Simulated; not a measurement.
All-electron atom: the nitrogen ion N4+ in [He] 2s1. Method: non-relativistic Kohn-Sham, r2SCAN, spin-polarised, spherical densities, point nucleus; open shells are filled with parallel spins first; meta-GGA in the generalised Kohn-Sham scheme; computed with a radial shooting solver on a logarithmic mesh with Libxc functionals.

Local quantities along the radius. ELF = 1/(1 + alpha^2) is the electron localisation function; alpha = (tau - tau_W)/tau_unif compares the Pauli kinetic energy density with that of the uniform gas (summed over spins).

r (bohr),ELF,alpha
0.01431,1.000,4.422e-06
0.01747,1.000,6.947e-06
0.02117,1.000,0.00001084
0.02586,1.000,0.00001745
0.03158,1.000,0.00002859
0.03827,1.000,0.00004684
0.04674,1.000,0.00008028
0.05664,1.000,0.0001386
0.06917,1.000,0.0002540
0.08449,1.000,0.0004873
0.1024,1.000,0.0009600
0.125,1.000,0.002080
0.1515,1.000,0.004727
0.1851,1.000,0.01228
0.226,0.999,0.03612
0.2739,0.987,0.1159
0.3345,0.832,0.4487
0.4053,0.249,1.737
0.495,0.058,4.048
0.6046,0.149,2.390
0.7326,0.778,0.5335
0.8948,0.989,0.1046
1.084,1.000,0.02054
1.324,1.000,0.003689
1.617,1.000,0.0006232
1.96,1.000,0.0001025
2.394,1.000,0.00001370
2.9,1.000,1.721e-06
3.543,1.000,1.500e-07

On this mesh the ELF has minima near r = 0.50 bohr, which separate the shells.

Cost: the run behind this took 0.09 s of wall time on one thread of Arm Neoverse N1. The host was shared with other jobs.
